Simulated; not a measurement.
Problem. Coulomb parameter of the 3d shell of the copper ion Cu+ in the model configuration [Ar] 3d9 4s1, as a second difference U = [E(n + 0.5) + E(n - 0.5) - 2 E(n)] / (0.5)^2 with all orbitals relaxed. "Bare": the charge of the atom changes with n. "Screened": the 4s shell takes up the change at fixed total charge, which measures U(3d,3d) + U(4s,4s) - 2 U(3d,4s). Method: scalar-relativistic Kohn-Sham, r2SCAN, spin-unpolarised, spherical densities, finite nucleus; meta-GGA in the generalised Kohn-Sham scheme; Fermi nuclear charge, rms radius 3.8823 fm; computed with a radial shooting solver on a logarithmic mesh with Libxc functionals. Estimate both.

Solution. U(bare) = 16.025 eV, U(screened by 4s) = 3.636 eV, against the Slater integral F0(3d,3d) = 27.278 eV with frozen orbitals.

Run times: 5 timed runs behind this took 0.08 to 0.1 s of wall time each (median 0.09 s), on one thread (processor not recorded).
